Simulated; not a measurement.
Lv1.75+, configuration [Rn] 5f14 6d10 7p(up 2, down 2) 7s(up 0.25, down 0) (fractional occupations, a model configuration). Calculated with a radial shooting solver on a logarithmic mesh with Libxc functionals: scalar-relativistic Kohn-Sham, r2SCAN, spin-polarised, spherical densities, finite nucleus; meta-GGA in the generalised Kohn-Sham scheme; Fermi nuclear charge, rms radius 6.12 fm (estimated from 0.836 A^(1/3) + 0.57 fm).

X-ray form factor f0, the Fourier transform of the density (f0(0) = 114.25):

sin(theta)/lambda (1/angstrom)  f0 (electrons)
0.05                                   112.877
0.1                                    109.220
0.15                                   104.291
0.2                                     98.977
0.25                                    93.748
0.3                                     88.757
0.4                                     79.608
0.5                                     71.671
0.6                                     64.957
0.8                                     54.461
1                                       46.617
1.25                                    39.334
1.5                                     34.014
2                                       26.287

Run time: the calculation behind this took 0.43 s on one thread (processor not recorded).
